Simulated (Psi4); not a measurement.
Input for Psi4:
```
memory 2 GB

molecule {
1 1
O    -0.00000000   -0.00000000   -1.02917939
Si    0.00000000    0.00000000    0.45228432
H     0.00000000    0.00000000    1.90145462
}

set {
  basis cc-pvdz
}

energy('ccsd(t)')
print_variables()
```

**Question.** What is the computed total energy (Psi4 with CCSD(T)/cc-pVDZ)?

**Answer.** -364.302955 Ha

**Question.** What coupled-cluster correlation energy (without the perturbative part) does CCSD(T)/cc-pVDZ give?

**Answer.** -0.2923 Eh

**Question.** Give the MP2 correlation energy at the level CCSD(T)/cc-pVDZ.

**Answer.** -0.2906 Eh

**Question.** Give the number of basis functions at the level CCSD(T)/cc-pVDZ.

**Answer.** 37

**Question.** Give the nuclear repulsion energy at the level CCSD(T)/cc-pVDZ.

**Answer.** 46.5630 Eh
